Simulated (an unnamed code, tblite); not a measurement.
Removing and adding an electron: `[CH3][Ge]([CH3])([CH3])[Ge]([CH3])([CH3])[Ge]([CH3])([CH3])[CH3]`. Charge 0, multiplicity 1. Geometry: r2SCAN-D4/def2-SVP. The unnamed code, gas phase; energy differences of separate SCF runs; the oxidised species was run as a doublet alone; the reduced species was run as a doublet alone.

```xyz
35

C    -0.774    1.458   -2.350
Ge   -1.348    1.438   -0.469
C    -3.056    0.471   -0.356
C    -1.649    3.297    0.101
Ge    0.328    0.356    0.920
C     1.841    1.589    1.224
C    -0.447   -0.075    2.684
Ge    1.129   -1.676   -0.145
C    -0.376   -2.710   -0.876
C     2.091   -2.817    1.137
C     2.350   -1.237   -1.622
H    -1.519    1.981   -2.972
H    -0.662    0.434   -2.737
H     0.192    1.975   -2.465
H    -2.940   -0.574   -0.681
H    -3.439    0.470    0.676
H    -3.809    0.952   -1.002
H    -1.996    3.340    1.145
H    -0.724    3.888    0.021
H    -2.415    3.770   -0.536
H     2.313    1.877    0.272
H     1.493    2.505    1.728
H     2.605    1.114    1.859
H    -1.296   -0.770    2.584
H    -0.807    0.839    3.183
H     0.310   -0.546    3.331
H    -0.905   -2.137   -1.654
H    -0.013   -3.647   -1.328
H    -1.102   -2.967   -0.088
H     2.961   -2.290    1.559
H     2.452   -3.730    0.636
H     1.434   -3.116    1.968
H     1.849   -0.611   -2.376
H     2.698   -2.159   -2.116
H     3.232   -0.691   -1.254
```

The xTB rows come from tblite.

| level | −HOMO (eV) | vertical IE (eV) | −LUMO (eV) | vertical EA (eV) | HOMO–LUMO gap (eV) | IE − EA (eV) | remarks |
| --- | --- | --- | --- | --- | --- | --- | --- |
| GFN1-xTB | 10.76 | 12.55 | 5.66 | 3.72 | 5.09 | 8.83 | – |
| GFN2-xTB | 9.57 | 11.63 | 3.57 | 1.38 | 6.00 | 10.25 | – |
| PBE-D4/def2-SVP | 5.36 | 7.63 | -0.14 | -1.72 | 5.49 | 9.35 | HOMO above zero (-1 doublet) |
| PBE0-D4/def2-SVP | 6.42 | 7.94 | -0.88 | -2.04 | 7.30 | 9.97 | HOMO above zero (-1 doublet) |

   A HOMO above zero means that the electron is unbound at that level or that self-interaction error raises the level; the energy of removing that electron tells which. Raw xTB energy differences between charge states are shifted by several eV; the methods need an empirical correction for them. Sets without diffuse functions give affinities that are too small. A negative affinity means that the extra electron isn't bound; its size then hangs on the basis.

Wall times with 35 atoms in the input: PBE-D4/def2-SVP single point in the unnamed code (3 runs), 11 to 31 s each on 4 threads; PBE0-D4/def2-SVP single point in the unnamed code (3 runs), 26 s to 2.2 min each on 4 threads. They ran on Arm Neoverse V1. The hosts were shared, and the unnamed code was a development build.
